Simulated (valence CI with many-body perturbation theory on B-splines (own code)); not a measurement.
**E1 line list for Cm⁶⁴⁺**

Calculated by relativistic CI+MBPT: four valence electrons over a frozen Dirac-Fock core [Ar] 3d10, radial functions for each j: 11 s, 11 p, 9 d, 7 f, 5 g, 2 h, 1 i, with the one-electron correlation potential Σ1 (screened to all orders), the two-electron term Σ2, the three-electron term Σ3, Breit, model QED; selected single and double excitations, second order for the rest (own B-spline code, finite nucleus).

The last digits are not significant, and no measured levels were compared; by estimate large intervals hold to a few tenths of a per cent, small ones and those within an open d or f shell to about a per cent.

Lines 51 to 100 of 269 in falling wavelength, among levels below 1317.6 eV, chosen from the strongest by gf and those to the six lowest levels. Wavelengths and rates use the calculated energies. Electric multipoles are in the length gauge, E1 and E2 with the static RPA response of the core. Weak lines are less certain than strong ones. Lines between different terms over intervals too small for the method are left out, as are lines whose strength nearly cancels. The highest levels of a list are the least certain.

Levels are named by their leading jj configuration (3d3/2^4 stands for four electrons in 3d with j = 3/2), which in mixed levels can hold well under half, so a name can repeat and another be missing. Letters in brackets count levels of one name in rising energy.

| λ vac (Å) | Upper | Lower | A (s⁻¹) | S (a.u.) |
| --- | --- | --- | --- | --- |
| 70.25 | (4s 4p1/2 4p3/2^2) J=2 [b] | (4s^2 4p3/2^2) J=2 | 4.82e+10 | 4.13e-02 |
| 69.96 | (4s 4p1/2 4p3/2 4d5/2) J=3 [c] | (4s^2 4p3/2 4d5/2) J=4 | 5.58e+10 | 6.60e-02 |
| 69.36 | (4s 4p1/2 4p3/2^2) J=1 [b] | (4s^2 4p3/2^2) J=2 | 3.48e+10 | 1.72e-02 |
| 69.17 | (4s 4p1/2 4p3/2 4d3/2) J=1 [d] | (4s^2 4p3/2 4d3/2) J=2 | 4.20e+10 | 2.06e-02 |
| 69.12 | (4p1/2^2 4p3/2^2) J=2 | (4s 4p1/2 4p3/2^2) J=3 | 1.09e+11 | 8.86e-02 |
| 68.99 | (4s 4p1/2 4p3/2 4d5/2) J=4 [c] | (4s^2 4p3/2 4d5/2) J=4 | 2.53e+10 | 3.68e-02 |
| 68.82 | (4s 4p1/2^2 4p3/2) J=1 | (4s^2 4p1/2 4p3/2) J=1 | 2.60e+10 | 1.26e-02 |
| 68.68 | (4s 4p1/2 4p3/2 4d3/2) J=2 [d] | (4s^2 4p3/2 4d3/2) J=3 | 6.44e+10 | 5.15e-02 |
| 68.60 | (4s 4p1/2 4p3/2 4d3/2) J=0 [b] | (4s^2 4p3/2 4d3/2) J=1 | 5.68e+10 | 9.06e-03 |
| 64.31 | (4p1/2^2 4p3/2^2) J=2 | (4s 4p1/2 4p3/2^2) J=2 [a] | 3.38e+10 | 2.22e-02 |
| 57.95 | (4s 4p1/2^2 4d3/2) J=1 | (4s 4p1/2^2 4p3/2) J=1 | 5.01e+10 | 1.44e-02 |
| 57.46 | (4s 4p1/2 4p3/2 4d3/2) J=2 [a] | (4s 4p1/2 4p3/2^2) J=3 | 3.96e+10 | 1.85e-02 |
| 56.87 | (4s^2 4p3/2^2) J=2 | (4s 4p1/2^2 4p3/2) J=1 | 5.29e+07 | 2.40e-05 |
| 56.39 | (4s 4p1/2 4p3/2 4d3/2) J=3 [a] | (4s 4p1/2 4p3/2^2) J=3 | 1.80e+10 | 1.11e-02 |
| 56.35 | (4s 4p1/2^2 4d3/2) J=2 | (4s 4p1/2^2 4p3/2) J=1 | 8.53e+09 | 3.77e-03 |
| 56.03 | (4s 4p1/2 4p3/2 4d3/2) J=2 [b] | (4s 4p1/2 4p3/2^2) J=2 [b] | 4.35e+10 | 1.89e-02 |
| 54.66 | (4s^2 4p1/2 4d3/2) J=2 | (4s^2 4p1/2 4p3/2) J=2 | 4.29e+10 | 1.73e-02 |
| 54.40 | (4s 4p1/2 4p3/2 4d3/2) J=1 [c] | (4s 4p1/2 4p3/2^2) J=1 [b] | 3.81e+10 | 9.08e-03 |
| 54.29 | (4s 4p1/2 4p3/2 4d3/2) J=1 [a] | (4s 4p1/2 4p3/2^2) J=2 [a] | 3.84e+10 | 9.10e-03 |
| 53.86 | (4s 4p1/2 4p3/2 4d3/2) J=1 [c] | (4s 4p1/2 4p3/2^2) J=2 [b] | 3.20e+10 | 7.41e-03 |
| 53.58 | (4s^2 4p3/2^2) J=0 | (4s 4p1/2^2 4p3/2) J=1 | 7.70e+08 | 5.85e-05 |
| 53.25 | (4s^2 4p1/2 4d3/2) J=2 | (4s^2 4p1/2 4p3/2) J=1 | 2.96e+09 | 1.10e-03 |
| 52.84 | (4s 4p1/2^2 4d3/2) J=1 | (4s 4p1/2^2 4p3/2) J=2 | 1.49e+10 | 3.26e-03 |
| 51.94 | (4s^2 4p3/2^2) J=2 | (4s 4p1/2^2 4p3/2) J=2 | 2.00e+09 | 6.91e-04 |
| 51.51 | (4s 4p1/2^2 4d3/2) J=2 | (4s 4p1/2^2 4p3/2) J=2 | 5.54e+10 | 1.87e-02 |
| 50.23 | (4s^2 4d3/2^2) J=2 | (4s^2 4p3/2 4d3/2) J=2 | 2.42e+10 | 7.56e-03 |
| 50.16 | (4s 4p1/2 4p3/2 4d3/2) J=3 [b] | (4s 4p1/2 4p3/2^2) J=3 | 2.11e+10 | 9.20e-03 |
| 50.02 | (4s^2 4p1/2 4f5/2) J=3 | (4s^2 4p1/2 4d5/2) J=3 | 1.75e+10 | 7.57e-03 |
| 49.64 | (4s 4p1/2 4p3/2 4d3/2) J=2 [c] | (4s 4p1/2 4p3/2^2) J=3 | 2.17e+10 | 6.54e-03 |
| 49.44 | (4s 4p1/2^2 4d5/2) J=3 | (4s^2 4p1/2 4d3/2) J=2 | 1.48e+08 | 6.16e-05 |
| 48.63 | (4s^2 4p1/2 4d3/2) J=1 | (4s^2 4p1/2 4p3/2) J=2 | 1.30e+07 | 2.22e-06 |
| 48.30 | (4s 4p1/2^2 4f5/2) J=3 | (4s 4p1/2^2 4d5/2) J=3 | 2.60e+10 | 1.01e-02 |
| 47.51 | (4s^2 4p1/2 4d3/2) J=1 | (4s^2 4p1/2 4p3/2) J=1 | 3.26e+10 | 5.17e-03 |
| 47.23 | (4s 4p1/2^2 4d5/2) J=2 | (4s^2 4p1/2 4d3/2) J=2 | 1.87e+09 | 4.87e-04 |
| 45.08 | (4s 4p1/2^2 4f7/2) J=3 | (4s 4p1/2^2 4d5/2) J=2 | 3.97e+11 | 1.26e-01 |
| 44.60 | (4s^2 4p1/2 4f7/2) J=3 | (4s^2 4p1/2 4d5/2) J=3 | 3.94e+10 | 1.21e-02 |
| 44.54 | (4s^2 4p1/2 4f7/2) J=4 | (4s^2 4p1/2 4d5/2) J=3 | 3.99e+11 | 1.56e-01 |
| 44.35 | (4s^2 4p1/2 4f7/2) J=3 | (4s^2 4p1/2 4d5/2) J=2 | 4.79e+11 | 1.44e-01 |
| 44.06 | (4s 4p1/2^2 4f7/2) J=4 | (4s 4p1/2^2 4d5/2) J=3 | 3.70e+11 | 1.40e-01 |
| 43.23 | (4s 4p1/2^2 4f7/2) J=3 | (4s 4p1/2^2 4d5/2) J=3 | 3.51e+10 | 9.80e-03 |
| 41.42 | (4s 4p1/2 4p3/2 4d5/2) J=1 [a] | (4s 4p1/2 4p3/2^2) J=1 [b] | 1.56e+11 | 1.64e-02 |
| 40.90 | (4s 4p1/2 4p3/2 4d5/2) J=1 [a] | (4s 4p1/2 4p3/2^2) J=1 [a] | 6.91e+10 | 7.00e-03 |
| 40.67 | (4s 4p1/2 4p3/2 4d5/2) J=2 [b] | (4s 4p1/2 4p3/2^2) J=2 [b] | 2.88e+11 | 4.79e-02 |
| 40.47 | (4s 4p1/2 4p3/2 4d5/2) J=2 [b] | (4s 4p1/2 4p3/2^2) J=1 [a] | 9.35e+10 | 1.53e-02 |
| 39.68 | (4s 4p1/2 4p3/2 4d5/2) J=1 [b] | (4s 4p1/2 4p3/2^2) J=1 [b] | 1.91e+11 | 1.76e-02 |
| 39.40 | (4s 4p1/2 4p3/2 4d5/2) J=1 [b] | (4s 4p1/2 4p3/2^2) J=2 [b] | 1.53e+11 | 1.39e-02 |
| 39.38 | (4s 4p1/2 4p3/2 4d5/2) J=1 [a] | (4s 4p1/2 4p3/2^2) J=0 | 2.97e+11 | 2.68e-02 |
| 39.33 | (4s 4p1/2^2 4d5/2) J=2 | (4s 4p1/2^2 4p3/2) J=1 | 7.27e+11 | 1.09e-01 |
| 39.30 | (4s 4p1/2 4p3/2 4d5/2) J=3 [a] | (4s 4p1/2 4p3/2^2) J=3 | 1.05e+11 | 2.20e-02 |
| 39.23 | (4s^2 4p3/2 4d5/2) J=2 | (4s 4p1/2^2 4d3/2) J=2 | 4.98e+10 | 7.42e-03 |

Time and hardware: the run behind this took 3.2 min on one thread of Intel Xeon Platinum 8488C (Sapphire Rapids). The host was shared with other jobs.
